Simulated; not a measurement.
Task: The mean radii <r> (bohr) of the occupied orbitals of an atom or ion are listed with their occupations. Method: Dirac Kohn-Sham, BLYP, spin-unpolarised, spherical densities, point nucleus; computed with a radial shooting solver on a logarithmic mesh with Libxc functionals.

orbital     occ.      <r>
1s1/2          2  0.01177
2s1/2          2  0.04852
2p1/2          2  0.03875
2p3/2          4  0.05031
3s1/2          2   0.1271
3p1/2          2   0.1188
3p3/2          4   0.1394
3d3/2          4   0.1196
3d5/2          6   0.1255
4s1/2          2   0.2741
4p1/2          2   0.2711
4p3/2          4   0.3104
4d3/2          4   0.3037
4d5/2          6   0.3149
4f5/2          6   0.2971
4f7/2          8   0.3024
5s1/2          2   0.5556
5p1/2          2   0.5720
5p3/2          4   0.6541
5d3/2          4   0.7128
5d5/2          6   0.7405
6s1/2          2    1.219
6p1/2          2    1.355
6p3/2          4    1.634
5f5/2    5.14286    1.032
5f7/2    6.85714    1.068
7s1/2          1    3.313
6d3/2        0.4    2.660
6d5/2        0.6    2.860

Name the element and its charge. Open shells, if any, are shared by 2j + 1.

Result: Z = 101, mendelevium, charge +1: Md+ in [Rn] 5f12 6d1 7s1. The 1s radius gives Z: for a bare nucleus <r> = (2 gamma + 1)/(2Z) with gamma = sqrt(1 - (Z/c)^2), 0.01164 bohr for Z = 101, and screening makes it slightly larger (0.01177 here). The occupations add up to 100, and the charge is Z minus that.

Run time: the run behind this took 0.24 s (wall time) on one thread (processor not recorded).
